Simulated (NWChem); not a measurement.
```tsv
	SMILES	formula	geometry optimised at
A	O[SiH2]/C=C/Cl	C2H5ClOSi	PBE0/def2-SVP
B	[Cl][Au]	AuCl	PBE0/def2-SVP
C	[Mg]=[O]	MgO	PBE-D3(BJ)/def2-SVP
D	O=CC[SiH2]Cl	C2H5ClOSi	PBE0/def2-SVP
```

### Question
Rank by dipole moment, lowest first, as NWChem gives it at BLYP/def2-TZVP; def2 core potentials past Kr. Flexible species stand in one conformer each, which need not be the lowest.

### Answer
A (1.10 D), D (2.40 D), B (3.16 D), C (6.89 D)
